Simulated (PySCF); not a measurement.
From one molecule to another.

First species: C8H11PS.
SMILES: `C1(C=C)=C(C)[P@](C)(=S)C=C1`

Second species: C7H11OP.
SMILES: `COc1cp(C)cc1C`

Levels: PBE0/pcSseg-1 for dipole moment, HOMO energy, LUMO energy and HOMO–LUMO gap; GFN2-xTB for rotational constant A and rotational constant C. Geometries: GFN2-xTB. Each structure is a single optimised conformer of the isolated species, non-relativistic unless stated. Electronic properties by PySCF.

Dipoles, sizes and rotational constants follow the conformer. The torsions of the flexible species, by atom-mapped SMILES:
- `[CH2:1]=[CH:2][C:3]1=[C:4]([CH3:5])[P@:6]([CH3:7])(=[S:8])[CH:9]=[CH:10]1`: C1–C2–C3–C4 -175°
- `[CH3:1][O:2][c:3]1[cH:4][p:5]([CH3:6])[cH:7][c:8]1[CH3:9]`: C1–O2–C3–C4 1°

Q: Which has the higher LUMO energy?

A: The second: -0.76 eV against -2.13 eV, a difference of 1.37 eV.

Q: Which has the higher rotational constant C?

A: The second: 0.786 GHz against 0.604 GHz, a difference of 0.182 GHz.

Q: Which of the two has the higher HOMO energy, and by how much?

A: The second: -6.18 eV against -6.33 eV, a difference of 0.15 eV.

Q: Which has the higher HOMO–LUMO gap?

A: The second: 5.42 eV against 4.20 eV, a difference of 1.22 eV.

Q: Which of the two has the higher dipole moment, and by how much?

A: The first: 4.76 D against 1.64 D, a difference of 3.12 D.

Q: Which has the higher rotational constant A?

A: The second: 2.091 GHz against 1.776 GHz, a difference of 0.315 GHz.

On the first: In atomic units the dipole is 1.87 e·bohr (1 au = 2.5417 D).

On the second: A dipole of 1.64 D is allowed in C1, and pure rotational transitions are dipole-allowed. In atomic units the dipole is 0.65 e·bohr (1 au = 2.5417 D).

Of two timed runs behind this (PBE0/pcSseg-1 NMR shielding; inputs of 20 to 21 atoms), the shorter took 78 s of wall time and the longer 2 min, on one thread of Arm Neoverse V1 (where recorded). Some hosts were shared with other jobs.
